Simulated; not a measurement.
Pa+, configuration [Rn] 5f2 7s2 (the NIST ground configuration). Method: scalar-relativistic Kohn-Sham, r2SCAN, spin-polarised, spherical densities, finite nucleus; open shells are filled with parallel spins first (spin-orbit coupling, left out, can overturn this in heavy ions); meta-GGA in the generalised Kohn-Sham scheme; Fermi nuclear charge, rms radius 5.6995 fm; computed with a radial shooting solver on a logarithmic mesh with Libxc functionals.

Unscreened Slater integrals over Kohn-Sham orbitals (hartree). They are taken over the spin-up orbitals.

| integral | value |
|---|---|
| F0(5f,5f) | 0.59865 |
| F2(5f,5f) | 0.29103 |
| F4(5f,5f) | 0.18720 |
| F6(5f,5f) | 0.13635 |
| F0(5f,7s) | 0.29606 |
| G3(5f,7s) | 0.024462 |
| F0(5f,6p) | 0.52578 |
| F2(5f,6p) | 0.24693 |
| G2(5f,6p) | 0.18417 |
| G4(5f,6p) | 0.13254 |
| F0(5f,6s) | 0.59246 |
| G3(5f,6s) | 0.20093 |
| F0(7s,7s) | 0.23866 |
| F0(7s,6p) | 0.28995 |
| G1(7s,6p) | 0.028781 |
| F0(7s,6s) | 0.29677 |
| G0(7s,6s) | 0.012729 |
| F0(6p,6p) | 0.48838 |
| F2(6p,6p) | 0.26703 |
| F0(6p,6s) | 0.53159 |
| G1(6p,6s) | 0.33390 |
| F0(6s,6s) | 0.59466 |

Derived for the open shells (J is the average intra-shell exchange parameter used in DFT+U). 5f: F4/F2 = 0.643, F6/F2 = 0.469, J = (286 F2 + 195 F4 + 250 F6)/6435 = 0.02390 hartree.

Cost: the run behind this took 0.32 s of wall time on one thread (processor not recorded).
